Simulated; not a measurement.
Reactions of C$_{2}$H$_{6}$ClGeN, SMILES `NC(Cl)=[CH][GeH3]`.

Program: an electronic-structure code. Geometries: PBE0-D4/def2-TZVP. ΔE: electronic, gas phase. CCSD(T)/CBS adds triple-zeta CCSD(T) − MP2 to the extrapolated MP2 energy (def2 sets, frozen cores). This one scheme is used for every species. Double bonds are as drawn, so ΔE can hold a change between cis and trans. Functionals use def2-TZVPP. Elements past krypton have def2 core potentials. For Ge, Sn outer-core shells are correlated without core-valence functions, which leaves a few kJ/mol of doubt a bond. Scalar relativity is left out up to krypton. One conformer a species, not always the lowest.

```csv
reaction,CCSD(T)/CBS(def2) (kJ/mol)
`N/C(Cl)=[CH]/[GeH3]` + `N=C1O[SiH2]1` → `[GeH3]/[N]=C1\O[SiH2]1` + `C=C(N)Cl`,-16
`N/C(Cl)=[CH]/[GeH3]` + `[CH3][Al]([OH])[F]` → `[CH3][Al]([F])[O][GeH3]` + `C=C(N)Cl`,-37
`N/C(Cl)=[CH]/[GeH3]` + `NB(O)Cl` → `NB(Cl)[O][GeH3]` + `C=C(N)Cl`,?
`N/C(Cl)=[CH]/[GeH3]` + `CSS` → `CS[S][GeH3]` + `C=C(N)Cl`,?
`N/C(Cl)=[CH]/[GeH3]` + `[Cl][SnH3]` → `[Cl][SnH2][GeH3]` + `C=C(N)Cl`,-56
`N/C(Cl)=[CH]/[GeH3]` + `OBF` → `FB[O][GeH3]` + `C=C(N)Cl`,-27
```

(1) Fill in the missing values. (Best estimate.)

Largest T1 diagnostic: 0.017, for `N=C1O[SiH2]1`.

Answers

(1) The program gave: `N/C(Cl)=[CH]/[GeH3]` + `NB(O)Cl` → `NB(Cl)[O][GeH3]` + `C=C(N)Cl`: -20.4 kJ/mol; `N/C(Cl)=[CH]/[GeH3]` + `CSS` → `CS[S][GeH3]` + `C=C(N)Cl`: -51.4 kJ/mol.

Wall times of runs on species here (5 to 11 atoms): PBE0-D4/def2-TZVPP single point (14 runs), 1.1 to 4.9 s each; PBE0-D4/def2-TZVP relaxation (14 runs), 5.5 s to 2.4 min each; CCSD(T)/def2-TZVPP single point (14 runs), 5.5 s to 6 min each; PBE0-D4/def2-TZVP vibrational analysis (12 runs), 15 s to 3.2 min each. They ran on 2 to 4 threads of Arm Neoverse V1 or Arm Neoverse V2 (where recorded). Some hosts were shared with other jobs. The program was a development build.
